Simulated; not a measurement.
Species: Mg. Configuration: [He] 2p6 3s2 3d2 (not the ground configuration). All-electron calculation, non-relativistic Kohn-Sham, TASK exchange with Perdew-Wang LDA correlation, spin-unpolarised, spherical densities, point nucleus; meta-GGA in the generalised Kohn-Sham scheme. Program: a radial shooting solver on a logarithmic mesh with Libxc functionals.

Normalised radial functions P(r) = r R(r), r in bohr:

r            1s      2p       3s
0.01872  1.2007  0.0183   0.0979
0.02815  1.6133  0.0391   0.1305
0.042    2.0411  0.0803   0.1619
0.06316  2.3893  0.1609   0.1800
0.09498  2.4728  0.3053   0.1601
0.1428   2.1342  0.5338   0.0733
0.2148   1.4129  0.8322  -0.0884
0.323    0.6352  1.1201  -0.2714
0.4858   0.1631  1.2235  -0.3300
0.7305   0.0184  1.0023  -0.1178
1.099    0.0006  0.5491   0.3097
1.652    0.0000  0.1755   0.6938
2.484    0.0000  0.0311   0.6608
3.706    0.0000  0.0022   0.3131
5.573    0.0000  0.0000   0.0625
8.381    0.0000  0.0000   0.0049
12.6     0.0000  0.0000   0.0001
18.95    0.0000  0.0000   0.0000

1s: eigenvalue -1320.4 eV, 0 radial nodes, <r> = 0.131 bohr, 90 % of the charge inside 0.235 bohr. 2p: eigenvalue -88.439 eV, 0 radial nodes, <r> = 0.617 bohr, 90 % of the charge inside 1.02 bohr. 3s: eigenvalue -15.478 eV, 2 radial nodes at r = 0.175, 0.828 bohr, <r> = 2.28 bohr, 90 % of the charge inside 3.38 bohr.

Time and hardware: the calculation behind this took 0.04 s on one thread (processor not recorded).
